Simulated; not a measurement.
Predict a relaxed structure of AlH2(NCO) (CH₂AlNO), charge 0, singlet, at r2SCAN-D4/def2-TZVP.


```xyz
6

Al    0.8296    0.1659   -0.9022
H     0.6528   -0.6825   -2.2165
H     1.9835    1.2068   -0.6503
N    -0.3588   -0.0663    0.3879
C    -1.1618   -0.2316    1.2634
O    -1.9453   -0.3923    2.1176
```
Point group C2v (tolerance 0.1 Å). This is one stationary point.

Timing: the r2SCAN-D4/def2-TZVP relaxation behind this (6 atoms in its input) needed 8 s of wall time on 2 threads of AMD EPYC 7R13. The host was shared with other jobs. The program was a development build.
